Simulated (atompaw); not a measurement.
Ho (Z = 67): PAW (atompaw) pseudisation with PBE, scalar-relativistic reference atom.

```
Element                 : Ho (Z = 67)
Generator               : atompaw 4.2.0.5
Type                    : PAW
Functional              : PBE
Relativity              : scalar-relativistic
Frozen core             : [Kr] 4d10 4f10
Valence charge          : 11
Reference configuration : 5s2 5p6 5d1 6s2 6p0
Partial waves           : 5s (bound): rc 1.85 bohr; 6s (bound): rc 2.35 bohr; 5p (bound): rc 2.25 bohr; 6p (bound, empty): rc 2.20 bohr; 5d (bound): rc 2.35 bohr; 5d channel at 1.8 Ry: rc 2.35 bohr
Local potential         : troulliermartins scheme with l = 3 at 0.5 Ry, radius 1.55 bohr
Core correction         : smooth core density matched at 2.15 bohr
Augmentation charge     : besselshape compensation charge, radius 1.75 bohr; PAW radius 2.35 bohr; waves and projectors: custom rrkj vanderbiltortho
```

All-electron outer shells of the reference configuration (PBE, scalar-relativistic, ld1.x):

```json
{"shell": "4d", "level (eV)": "-166.33", "outermost node (bohr)": "0.25", "outermost maximum (bohr)": "0.52"}
{"shell": "5s", "level (eV)": "-54.41", "outermost node (bohr)": "0.61", "outermost maximum (bohr)": "1.13"}
{"shell": "5p", "level (eV)": "-29.13", "outermost node (bohr)": "0.66", "outermost maximum (bohr)": "1.28"}
{"shell": "4f", "level (eV)": "-9.36", "outermost node (bohr)": "–", "outermost maximum (bohr)": "0.52"}
{"shell": "6s", "level (eV)": "-4.34", "outermost node (bohr)": "1.52", "outermost maximum (bohr)": "3.26"}
{"shell": "5d", "level (eV)": "-2.20", "outermost node (bohr)": "0.74", "outermost maximum (bohr)": "1.91"}
{"shell": "6p", "level (eV)": "-1.33", "outermost node (bohr)": "1.84", "outermost maximum (bohr)": "4.46"}
```

Does the generator finish with these settings?

No. atompaw 4.2.0.5 stopped with "atompaw: The overlap operator has at least one negative eigenvalue!": the overlap operator built from these waves and projectors is not positive definite.

Cost: the atompaw run behind this lasted 15 s of wall time on one thread (processor not recorded).
